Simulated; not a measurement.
Mulliken charges of CH$_{5}$BO$_{2}$S (`COB(O)S`) from PBE/def2-TZVPP (PBE0-D4/def2-TZVP geometry).

```
atom   x (Å)   y (Å)   z (Å)  charge (e)
  C1  -1.146  -1.027  -0.447      -0.142
  O2   0.227  -0.810  -0.197      -0.253
  B3   0.707   0.394   0.208       0.267
  O4   2.041   0.540   0.432      -0.256
  S5  -0.407   1.820   0.457      -0.269
  H6  -1.507  -0.377  -1.248       0.108
  H7  -1.742  -0.848   0.453       0.108
  H8  -1.267  -2.066  -0.751       0.112
  H9   2.516  -0.280   0.266       0.199
 H10   0.577   2.654   0.827       0.126
```

Q: By hand: the dipole of these point charges (1 e Å = 4.8032 D).

A: Σ q r = (-0.038, -0.257, -0.078) e Å, of length 0.271 e Å = 1.30 D.

Q: How does the dipole of the full density compare? (Best estimate.)

A: The calculation gave: (-0.019, -0.270, -0.079) e Å, 1.35 D; the point charges give 0.96 times that, at 4° from its direction.

Point charges leave out the atoms' own dipoles, such as those of lone pairs, and Mulliken's split depends on the basis, so the close match here is no proof of good charges.

Wall-clock times of runs on this molecule (10 atoms): PBE0-D4/def2-TZVPP single point, 4.3 s on 2 threads; PBE0-D4/def2-TZVP relaxation, 52 s on one NVIDIA H100 GPU, with 2 threads. The processor was AMD EPYC 7R13. The hosts and some GPUs were shared, and the program was a development build.
